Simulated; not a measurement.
All-electron atom: Pu30+ in [Kr] 4d10 4f14 5s2 5p2 (the NIST ground configuration). Calculated with a radial shooting solver on a logarithmic mesh with Libxc functionals: scalar-relativistic Kohn-Sham, LB94 model potential, spin-polarised, spherical densities, finite nucleus; open shells are filled with parallel spins first (spin-orbit coupling, left out, can overturn this in heavy ions); Fermi nuclear charge, rms radius 5.8948 fm.

Normalised radial functions P(r) = r R(r), r in bohr:

```
   r/bohr * 4d down, o 4d up, + 5s down (the largest magnitude, 1.86, reaches the edge; | marks zero, & curves that meet)
 0.001967                             &   +
 0.002562                             &   +
 0.003309                             &    +
 0.004309                             &    +
  0.00561                             &    +
 0.007247                             &   +
 0.009437                             &  +
  0.01229                             |&+
  0.01587                            +|&
  0.02067                         +   | &
  0.02691                       +     |   &
  0.03477                      +      |     &
  0.04527                       +     |         &
  0.05848                            +|             &
  0.07614                             |     +          &
  0.09915                             |         +     &
   0.1281                             |       + &
   0.1668                          &+ |
   0.2172           &    +            |
   0.2805  &              +           |
   0.3653  &                          | +
   0.4756           &                 |                  +
   0.6144                     &       |                      +
      0.8                           & |              +
    1.033                             &    +
    1.346                             &+
    1.752                             &
```

4d down: eigenvalue -1626.9 eV, 1 radial node at r = 0.159 bohr, <r> = 0.341 bohr, 90 % of the charge inside 0.502 bohr. 4d up: eigenvalue -1626.9 eV, 1 radial node at r = 0.159 bohr, <r> = 0.340 bohr, 90 % of the charge inside 0.501 bohr. 5s down: eigenvalue -1112.6 eV, 4 radial nodes at r = 0.0148, 0.0612, 0.158, 0.356 bohr, <r> = 0.591 bohr, 90 % of the charge inside 0.824 bohr.

The calculation behind this needed 0.51 s of wall time on one thread (processor not recorded).
